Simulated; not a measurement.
All-electron atom: Ho V in [Kr] 4d10 4f11 5p6 (not the ground configuration). All-electron calculation, scalar-relativistic Kohn-Sham, PBEsol, spin-polarised, spherical densities, point nucleus; open shells are filled with parallel spins first (spin-orbit coupling, left out, can overturn this in heavy ions). Program: a radial shooting solver on a logarithmic mesh with Libxc functionals.

Unscreened Slater integrals over Kohn-Sham orbitals (cm^-1). They are taken over the spin-up orbitals. Empty in this configuration: 5s.

integral,value
"F0(4f,4f)",259930
"F2(4f,4f)",122120
"F4(4f,4f)",76307
"F6(4f,4f)",54806
"F0(4f,5p)",166130
"F2(4f,5p)",57949
"G2(4f,5p)",30288
"G4(4f,5p)",23484
"F0(4f,4d)",290040
"F2(4f,4d)",138000
"F4(4f,4d)",87810
"G1(4f,4d)",162030
"G3(4f,4d)",101590
"G5(4f,4d)",71774
"F0(4f,5s)",184840
"G3(4f,5s)",35048
"F0(5p,5p)",139100
"F2(5p,5p)",75500
"F0(5p,4d)",173610
"F2(5p,4d)",48828
"G1(5p,4d)",13601
"G3(5p,4d)",13284
"F0(5p,5s)",147990
"G1(5p,5s)",99506
"F0(4d,4d)",331140
"F2(4d,4d)",168100
"F4(4d,4d)",112390
"F0(4d,5s)",195120
"G2(4d,5s)",20615
"F0(5s,5s)",159450

Derived for the open shells (J is the average intra-shell exchange parameter used in DFT+U). 4f: F4/F2 = 0.625, F6/F2 = 0.449, J = (286 F2 + 195 F4 + 250 F6)/6435 = 9869 cm^-1.

Run time: the run behind this took 0.38 s of wall time on one thread (processor not recorded).
